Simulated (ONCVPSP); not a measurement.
Building the ONCV potential for phosphorus (P) (PBE, scalar-relativistic).

phosphorus (P), optimised norm-conserving Vanderbilt (ONCV), made with ONCVPSP 4.0.1 (PBE, scalar-relativistic). Core [Ne], reference 3s2 3p1 (charge +2). Waves: 3s: rc 1.15 bohr, ncon 4, nbas 9, qcut 5.9 1/bohr, 2 projectors, debl 2.9 Ha; 3p: rc 1.60 bohr, ncon 4, nbas 9, qcut 5.9 1/bohr, 2 projectors, debl 0.9 Ha; d scattering state at 0.09 Ha: rc 1.45 bohr, ncon 4, nbas 9, qcut 5.8 1/bohr, 2 projectors, debl 3.6 Ha. Local part: polynomial inside 0.75 bohr (lpopt 1, dvloc0 -1 Ha). Core correction: none.

Question: Does this generation succeed?

Answer: No. ONCVPSP 4.0.1 stopped with "optimize: ERROR ps0norm > uunorm, code will stop": the continuity conditions at rc already need more norm inside rc than the all-electron wave has, so norm conservation cannot be met. It happened in the s channel.

Run time: the ONCVPSP run behind this lasted 0.3 s of wall time on one thread (processor not recorded).
